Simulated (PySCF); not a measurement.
[Ti(CH3)Cl3], CH₃Cl₃Ti (singlet state).
Geometry (PBE0-D3(BJ)/def2-SVP, Å), atoms numbered from 1 in this order:
```
atom  x, y, z in Å
C1     0.9965    0.1829    0.0399
Ti2   -1.0089    0.1884    0.1919
Cl3   -1.4240   -0.2912    2.2677
Cl4   -1.6669   -1.3109   -1.2250
Cl5   -1.5963    2.1913   -0.3851
H6     1.2653    0.3842   -1.0096
H7     1.3890    0.9718    0.7020
H8     1.3620   -0.8083    0.3541
```

Computed with PySCF at CAM-B3LYP/def2-SVPD, non-relativistic, on one gas-phase PBE0-D3(BJ)/def2-SVP geometry that isn't relaxed in the solvent. The solvent is an IEF-PCM continuum (cavity from Bondi-type radii × 1.2). Specific hydrogen bonds and non-electrostatic terms are outside this model.

Gas phase at CAM-B3LYP/def2-SVPD: HOMO -10.55 eV, LUMO -2.18 eV, dipole 1.78 D.

What does the continuum do to the energy, the frontier levels and the dipole at CAM-B3LYP/def2-SVPD in chloroform and acetone?

```csv
solvent,ε,E(solvent) − E(gas) (kJ/mol),polarisation term (kJ/mol),distortion of the solute (kJ/mol),HOMO (eV),LUMO (eV),dipole (D)
chloroform,4.711,-8.42,-9.63,1.21,-10.29,-2.03,2.35
acetone,20.49,-11.30,-13.52,2.22,-10.22,-2.00,2.56
```

The first energy column is the sum of the next two and covers electrostatics alone. From chloroform to acetone the lowering changes by a factor 1.34, Onsager's factor (ε − 1)/(2ε + 1) by 1.30 and ε itself by 4.3.

Which radius a makes the point-dipole formula ΔE = −[(ε − 1)/(2ε + 1)]·μ²/a³ give the value in acetone, with the gas-phase dipole?

μ = 0.699 au and |ΔE| = 0.00430 Eh give a = 1.99 Å; the farthest nucleus lies 2.58 Å from the centroid of the nuclei, so such a sphere wouldn't even hold the nuclei. The formula assumes a rigid point dipole at the centre of a sphere.

Give the dipole vector in the frame of the coordinates (D, pointing from negative to positive charge), gas and acetone.

Gas (1.77, -0.01, -0.13), solvent (2.55, -0.02, -0.17). Its length changes by +44 % and its direction by less than 1°.

How does the static polarisability (CAM-B3LYP/def2-SVPD, frozen core, with the continuum's full static response) change?

| medium | isotropic (au) | principal values (au) | ⟨r²⟩ of the electrons (bohr²) |
| --- | --- | --- | --- |
| gas | 92.5 | 89.5, 93.5, 94.3 | 1151.3 |
| chloroform | 118.3 | 116.2, 118.9, 119.9 | 1151.9 |
| acetone | 129.4 | 128.2, 129.4, 130.5 | 1152.1 |

The isotropic value in acetone is 1.40 times the gas-phase one; no cavity-field correction is applied. ⟨r²⟩ is taken about the centre of nuclear charge.

Cost: 3 timed runs behind this (TDDFT CAM-B3LYP/def2-SVPD; inputs of 8 atoms) took 50 to 62 s of wall time each, on one thread (processor not recorded).
